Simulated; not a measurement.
Species: Bh3+. Configuration: [Rn] 5f14 6d4. All-electron calculation, scalar-relativistic Kohn-Sham, PBE, spin-polarised, spherical densities, finite nucleus; open shells are filled with parallel spins first (spin-orbit coupling, left out, can overturn this in heavy ions); Fermi nuclear charge, rms radius 5.97 fm (estimated from 0.836 A^(1/3) + 0.57 fm). Program: a radial shooting solver on a logarithmic mesh with Libxc functionals.

Radial electron density D(r) = 4 pi r^2 rho(r):

r (bohr),D(r) (e/bohr),spin D(r)
0.002191,106.5,-0.000506
0.002551,119.1,-0.000554
0.00297,131.3,-0.000598
0.003485,143.3,-0.000638
0.004057,152.9,-0.000671
0.004724,160.0,-0.000702
0.005499,164.0,-0.000739
0.006453,164.3,-0.000799
0.007512,160.8,-0.000896
0.008746,154.7,-0.00106
0.01018,147.4,-0.00130
0.01195,141.3,-0.00160
0.01391,140.0,-0.00184
0.01619,145.7,-0.00175
0.01885,159.4,-0.000787
0.02212,180.4,0.00219
0.02575,201.6,0.00830
0.02998,217.0,0.0193
0.03518,220.2,0.0380
0.04096,209.2,0.0628
0.04768,190.6,0.0923
0.05551,176.4,0.120
0.06514,177.9,0.137
0.07583,195.2,0.127
0.08828,214.4,0.0870
0.1028,216.5,0.0276
0.1206,192.8,-0.0211
0.1404,161.1,-0.0117
0.1635,145.5,0.0677
0.1918,154.7,0.179
0.2233,167.3,0.217
0.26,157.4,0.138
0.3026,122.4,0.0169
0.3552,83.32,0.0239
0.4135,65.66,0.230
0.4813,64.94,0.462
0.5603,65.38,0.447
0.6576,57.25,0.125
0.7655,44.50,-0.135
0.8912,32.90,0.0632
1.037,24.41,0.819
1.218,17.67,1.88
1.417,12.33,2.65
1.65,7.930,2.84
1.936,4.550,2.43
2.254,2.463,1.71
2.624,1.209,1.00
3.055,0.5227,0.480
3.585,0.1804,0.175
4.174,0.05211,0.0515
4.859,0.01122,0.0112
5.656,0.001692,0.00169
6.638,0.0001482,0.000148

D(r) has 5 maxima, at r = 0.00600, 0.0335, 0.0964, 0.229, 0.530 bohr, and minima at 0.0134, 0.0597, 0.166, 0.444 bohr, inside which lie 1.79, 10.63, 30.32, 62.84 electrons.

Time and hardware: the calculation behind this took 0.35 s of wall time on one thread (processor not recorded).
